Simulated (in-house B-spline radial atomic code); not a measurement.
Successive ionisation energies of rutherfordium; each step leads to the configuration of the next row (after the last: bare). NIST's values go from ground level to ground level; the uncertainty of those that are theory runs from under 0.1 % in few-electron ions to several per cent in heavy many-electron ones. Computed with a B-spline radial code for spherical atoms: non-relativistic Hartree-Fock, average of the configuration, point nuclei.

For ions that NIST doesn't list, the configuration is carried over from the isoelectronic series.

This level leaves out relativity, spin-orbit splitting included, which matters for heavy ions.

```
   ion  configuration  ionisation energy (eV)  tabulated value (eV)    tabulated kind  computed minus tabulated (eV)  highest orbital  largest mean radius (bohr)
 Rf90+   [Ne] 3s2 3p2                 13278.4                 15800  tabulated theory                          -2522               3p                     0.13867
 Rf91+   [Ne] 3s2 3p1                 13458.4                 16000  tabulated theory                          -2542               3p                     0.13833
 Rf92+       [Ne] 3s2                       ?                     ?  tabulated theory                              ?                ?                           ?
 Rf93+       [Ne] 3s1                 13976.5                 16700  tabulated theory                          -2724               3s                      0.1376
 Rf94+   [He] 2s2 2p6                 32276.8                 33100  tabulated theory                           -823               2p                    0.059575
 Rf95+   [He] 2s2 2p5                 32746.6                 33600  tabulated theory                           -853               2p                    0.059402
 Rf96+   [He] 2s2 2p4                 33219.3                 34100  tabulated theory                           -881               2p                    0.059229
 Rf97+   [He] 2s2 2p3                       ?                     ?  tabulated theory                              ?                ?                           ?
 Rf98+   [He] 2s2 2p2                 34172.9                 42700  tabulated theory                          -8527               2p                    0.058886
 Rf99+   [He] 2s2 2p1                 34653.9                 43400  tabulated theory                          -8746               2p                    0.058716
Rf100+       [He] 2s2                 35250.7                 44300  tabulated theory                          -9049               2s                    0.058546
Rf101+       [He] 2s1                 35670.7                     -                 -                              -               2s                     0.05839
Rf102+            1s2                       ?                     ?  tabulated theory                              ?                ?                           ?
Rf103+            1s1                147159.2                177142  tabulated theory                         -29983               1s                    0.014423
```

Task: Fill in the row of Rf92+.

Result: ionisation energy (eV): 13799.6; tabulated value (eV): 16400; computed minus tabulated (eV): -2600; highest orbital: 3s; largest mean radius (bohr): 0.13798.

Task: Fill in the row of Rf97+.

Result: ionisation energy (eV): 33694.7; tabulated value (eV): 34600; computed minus tabulated (eV): -905; highest orbital: 2p; largest mean radius (bohr): 0.059057.

Task: Fill in the row of Rf102+.

Result: ionisation energy (eV): 145393.5; tabulated value (eV): 174265; computed minus tabulated (eV): -28872; highest orbital: 1s; largest mean radius (bohr): 0.014475.

Task: Where is the largest jump?

Result: From Rf101+ to Rf102+, by a factor of 4.08 (35671 to 145390 eV); the highest orbital goes from 2s to 1s.

Time and hardware: 14 timed runs behind this took 0.01 to 0.05 s of wall time each (median 0.03 s), on one thread (processor not recorded).
